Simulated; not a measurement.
Species: Fm56+. Configuration: [Kr] 4d8 (the NIST ground configuration).

Calculated with a radial shooting solver on a logarithmic mesh with Libxc functionals: Dirac Kohn-Sham, PBE, spin-unpolarised, spherical densities, finite nucleus; open shells fill j = l - 1/2 first; Fermi nuclear charge, rms radius 5.89 fm (estimated from 0.836 A^(1/3) + 0.57 fm).

Energy parts (eV):
part                       energy
total                  -885374.24
kinetic                1156829.64
electron-nucleus      -2205556.80
Hartree                 175196.94
exchange-correlation    -11844.01

Orbitals (lengths in bohr, moments of r in powers of bohr; <r^-3> diverges for s and p1/2; r(90%) holds 90 % of the orbital's charge):
orbital,occ.,eigenvalue (eV),r(90%),<r^-3>
1s1/2,2,-145131.2,0.0225,-
2s1/2,2,-30416.09,0.0789,-
2p1/2,2,-29557.31,0.0677,-
2p3/2,4,-23709.33,0.0828,48080
3s1/2,2,-10030.24,0.190,-
3p1/2,2,-9637.002,0.182,-
3p3/2,4,-8232.017,0.208,12710
3d3/2,4,-7625.199,0.185,2272
3d5/2,6,-7353.844,0.192,1661
4s1/2,2,-4522.674,0.373,-
4p1/2,2,-4343.207,0.370,-
4p3/2,4,-3888.269,0.410,4292
4d3/2,4,-3614.885,0.401,768.4
4d5/2,4,-3526.847,0.411,550.8
5s1/2,0,-2547.504,0.633,-
5p1/2,0,-2460.649,0.636,-
5p3/2,0,-2267.962,0.688,1870

The highest occupied level is 4d5/2 at -3526.8 eV. The electron density at the nucleus is 1.216e+07 e/bohr^3.

Run time: the run behind this needed 0.12 s on one thread (processor not recorded).
